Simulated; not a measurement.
Task: Th27+, configuration [Kr] 4d10 4f14 5s2 5p1. Calculated with a radial shooting solver on a logarithmic mesh with Libxc functionals: Dirac Kohn-Sham, exchange-only PBE, spin-unpolarised, spherical densities, finite nucleus; open shells fill j = l - 1/2 first; Fermi nuclear charge, rms radius 5.7848 fm. Some entries of the table are withheld. Estimate them.

orbital,occ.,eigenvalue (hartree),<r^2> (bohr^2),r(max) (bohr)
1s1/2,2,-4056.993,0.0002787,0.008453
2s1/2,2,-773.0140,0.004118,0.05020
2p1/2,2,-746.5993,(1),0.03601
2p3/2,4,-620.3523,(2),0.04468
3s1/2,2,-212.7577,0.02657,(3)
3p1/2,2,-200.6165,(4),0.1310
3p3/2,4,-171.6244,(5),0.1483
3d3/2,4,-152.0253,0.02257,0.1142
3d5/2,6,-146.0597,0.02420,0.1188
4s1/2,2,-71.90849,0.1226,0.3144
4p1/2,2,(6),0.1222,0.3103
4p3/2,4,(7),0.1489,0.3436
4d3/2,4,-49.98102,0.1477,0.3311
4d5/2,6,-48.55226,0.1559,0.3407
4f5/2,6,-36.94500,0.1462,0.2895
4f7/2,8,-36.56866,0.1499,0.2937
5s1/2,2,-33.00374,0.4630,0.6329
5p1/2,1,(8),0.4869,0.6459
5p3/2,0,(9),0.5663,0.7020

Result: 
(1) 2p1/2 <r^2> (bohr^2): 0.002847
(2) 2p3/2 <r^2> (bohr^2): 0.004013
(3) 3s1/2 r(max) (bohr): 0.1414
(4) 3p1/2 <r^2> (bohr^2): 0.02390
(5) 3p3/2 <r^2> (bohr^2): 0.03002
(6) 4p1/2 eigenvalue (hartree): -66.43004
(7) 4p3/2 eigenvalue (hartree): -58.82658
(8) 5p1/2 eigenvalue (hartree): -30.71529
(9) 5p3/2 eigenvalue (hartree): -28.43002

Cost: the calculation behind this took 0.12 s of wall time on one thread (processor not recorded).
